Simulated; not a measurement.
Program: an electronic-structure code.

Input file:

```yaml
crystal:
  periodic: [false, false, false]
  atoms:
    - { symbol: Hf, position_ang: [-0.263943, -0.169415, 0.000194] }
    - { symbol: O, position_ang: [-0.249205, 0.296325, 1.91614] }
    - { symbol: H, position_ang: [-0.643889, 0.019669, 2.746848] }
    - { symbol: O, position_ang: [1.52227, -0.38555, -0.638931] }
    - { symbol: H, position_ang: [2.459933, -0.306282, -0.808776] }
    - { symbol: Cl, position_ang: [-1.410688, 1.511477, -1.224838] }
    - { symbol: O, position_ang: [-1.223106, -1.812705, -0.182764] }
    - { symbol: H, position_ang: [-1.484619, -2.686787, -0.468448] }
    - { symbol: Cl, position_ang: [1.750912, 2.586706, 1.835815] }
    - { symbol: H, position_ang: [0.863534, 1.65046, 2.099461] }
basis:
  gaussian: { orbitals: def2-SVP }
hamiltonian:
  xc: pbe0
neb:
  order_check: false
  images: 0
  f_tol: 0.05
  max_iterations: 8
  optimiser: lbfgs
  climbing: immediate
  final_atoms:
    - { symbol: Hf, position_ang: [0.06542627, 0.45703668, -0.04858111] }
    - { symbol: O, position_ang: [0.59586385, -0.12691644, 2.16777105] }
    - { symbol: H, position_ang: [-0.13468486, -0.72839752, 2.38410757] }
    - { symbol: O, position_ang: [1.77177627, -0.17327259, -0.61868161] }
    - { symbol: H, position_ang: [2.56001031, -0.63284517, -0.90122013] }
    - { symbol: Cl, position_ang: [-1.02141842, 0.96837268, -2.10122046] }
    - { symbol: O, position_ang: [-1.21057044, -0.92279698, 0.53959345] }
    - { symbol: H, position_ang: [-1.90456882, -1.37964794, 0.05679183] }
    - { symbol: Cl, position_ang: [0.0458392, 2.62039871, 1.01798237] }
    - { symbol: H, position_ang: [0.55352565, 0.62196656, 2.77815805] }
  initial_path:
    images:
      - { positions_ang: [[-0.263943, -0.169415, 0.000194], [-0.249205, 0.296325, 1.91614], [-0.643889, 0.019669, 2.746848], [1.52227, -0.38555, -0.638931], [2.459933, -0.306282, -0.808776], [-1.410688, 1.511477, -1.224838], [-1.223106, -1.812705, -0.182764], [-1.484619, -2.686787, -0.468448], [1.750912, 2.586706, 1.835815], [0.863534, 1.65046, 2.099461]] }
      - { positions_ang: [[-0.19785936, -0.13058985, 0.00064005], [-0.186356, 0.23326517, 2.0424244], [-0.7088921, -0.04502665, 2.75162649], [1.62964247, -0.29146727, -0.6514709], [2.41458658, -0.46978954, -0.80237885], [-1.36044686, 1.63566465, -1.13993234], [-1.1564408, -1.79201035, -0.29845629], [-1.46479186, -2.56056234, -0.31676173], [1.57095701, 2.55916456, 1.58454936], [0.78079993, 1.56524962, 2.10446081]] }
      - { positions_ang: [[-0.13177573, -0.0917647, 0.0010861], [-0.12350699, 0.17020533, 2.1687088], [-0.7738952, -0.10972231, 2.75640499], [1.73701494, -0.19738454, -0.6640108], [2.36924016, -0.63329707, -0.79598171], [-1.31020572, 1.75985231, -1.05502668], [-1.08977561, -1.77131569, -0.41414857], [-1.44496473, -2.43433767, -0.16507547], [1.39100202, 2.53162312, 1.33328372], [0.69806585, 1.48003923, 2.10946062]] }
      - { positions_ang: [[-0.06569209, -0.05293955, 0.00153216], [-0.06065799, 0.1071455, 2.2949932], [-0.8388983, -0.17441796, 2.76118348], [1.84438742, -0.10330181, -0.6765507], [2.32389374, -0.79680461, -0.78958456], [-1.25996458, 1.88403996, -0.97012103], [-1.02311041, -1.75062104, -0.52984086], [-1.42513759, -2.30811301, -0.0133892], [1.21104702, 2.50408167, 1.08201809], [0.61533178, 1.39482885, 2.11446043]] }
      - { positions_ang: [[0.00039154, -0.0141144, 0.00197821], [0.00219101, 0.04408567, 2.42127759], [-0.9039014, -0.23911362, 2.76596197], [1.95175989, -0.00921908, -0.6890906], [2.27854732, -0.96031215, -0.78318741], [-1.20972343, 2.00822762, -0.88521537], [-0.95644521, -1.72992639, -0.64553315], [-1.40531045, -2.18188835, 0.13829706], [1.03109203, 2.47654023, 0.83075245], [0.5325977, 1.30961846, 2.11946024]] }
      - { positions_ang: [[0.01665022, 0.10367337, -0.01066162], [0.15060922, 0.00133514, 2.35790096], [-0.71159726, -0.36143459, 2.67049837], [1.90676398, -0.05023246, -0.67148835], [2.34891306, -0.8784454, -0.81269559], [-1.16264718, 1.74826388, -1.18921664], [-1.01997652, -1.52814403, -0.3492515], [-1.53012504, -1.98132825, 0.11792075], [0.78477882, 2.51250485, 0.87755993], [0.53782969, 1.13770549, 2.28413469]] }
      - { positions_ang: [[0.03290891, 0.22146114, -0.02330145], [0.29902743, -0.04141539, 2.29452432], [-0.51929313, -0.48375557, 2.57503477], [1.86176808, -0.09124583, -0.65388611], [2.41927881, -0.79657866, -0.84220377], [-1.11557093, 1.48830015, -1.49321791], [-1.08350783, -1.32636168, -0.05296985], [-1.65493964, -1.78076814, 0.09754445], [0.53846562, 2.54846947, 0.92436741], [0.54306168, 0.96579251, 2.44880914]] }
      - { positions_ang: [[0.04916759, 0.33924891, -0.03594128], [0.44744564, -0.08416591, 2.23114769], [-0.326989, -0.60607654, 2.47957117], [1.81677217, -0.13225921, -0.63628386], [2.48964456, -0.71471191, -0.87171195], [-1.06849467, 1.22833641, -1.79721919], [-1.14703914, -1.12457933, 0.2433118], [-1.77975423, -1.58020804, 0.07716814], [0.29215241, 2.58443409, 0.97117489], [0.54829367, 0.79387954, 2.61348359]] }
      - { positions_ang: [[0.06542627, 0.45703668, -0.04858111], [0.59586385, -0.12691644, 2.16777105], [-0.13468486, -0.72839752, 2.38410757], [1.77177627, -0.17327259, -0.61868161], [2.56001031, -0.63284517, -0.90122013], [-1.02141842, 0.96837268, -2.10122046], [-1.21057044, -0.92279698, 0.53959345], [-1.90456882, -1.37964794, 0.05679183], [0.0458392, 2.62039871, 1.01798237], [0.55352565, 0.62196656, 2.77815805]] }
```

Run as:

```bash
$ dft run input.yaml --threads 4 --pin off --max-ram 5120MiB --backend cpu --events-out ev --progress --plain --runs-dir out
```

Task: What happens when this is run?

Result: The program refused the input.

```
Error: 2 input errors — fix all and re-run
  1. invalid value for `neb.images`: must be ≥ 1; got 0
  2. invalid value for `neb.initial_path`: its number of entries is 9 where neb.images is 0 — a listed band holds both endpoints and every movable image in path order, neb.images + 2 = 2 entries, and is never re-spaced: set neb.images to 7, or list 2 entries
```

The PBE0/def2-SVP path search behind this (10 atoms in its input) lasted 0.03 s of wall time on 4 threads of Arm Neoverse V1. The host was shared, and the program was a development build.
